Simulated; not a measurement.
Starting geometry of a relaxation: GeH2F2, start shape: square pyramidal with the centre at the apex.

```xyz
5

Ge    -0.0495    -0.0495     0.5822
F      1.6348    -0.0495    -0.2032
F     -0.0495     1.6348    -0.2032
H     -1.4863    -0.0495    -0.0879
H     -0.0495    -1.4863    -0.0879
```
Charge 0, spin multiplicity 1.

### Question
Describe the outcome of relaxing it with PBE/def2-TZVP, restricted.

### Answer
After 6 energy evaluations the energy has fallen by 229.0 kJ/mol and the intended bonds are there, in a shape that is four-coordinate with largest angles of 172° and 172°, trans F/H, F/H. The end point (C2v): first-order saddle, 686i cm⁻¹. The lowest imaginary mode moves mainly H4, H5. The symmetry of the start probably held the run here.
Pushed off the saddle, the structure relaxes by a further 220.3 kJ/mol and now the bonds are those of the previous point, in a shape that is tetrahedral (now against before: Ge–H 1.54 against 1.59 Å; sorted bond angles differing by up to 64°). The end point (C2v): minimum.

Final geometry:
```xyz
5

Ge    -0.0818    -0.0818     0.0079
F      1.4628    -0.0433     0.8263
F     -0.1293     1.3768    -0.9551
H     -1.1820     0.0286     1.0792
H     -0.0698    -1.2804    -0.9583
```

Bonds are judged by distance (1.2 times the sum of covalent radii, 1.32 for bridging hydrogen, 1.5 where pieces are held stiffly; atoms across a flat four-ring of two O, N, S or halogen bridges, and doubly bridged s-block atoms, are not joined).
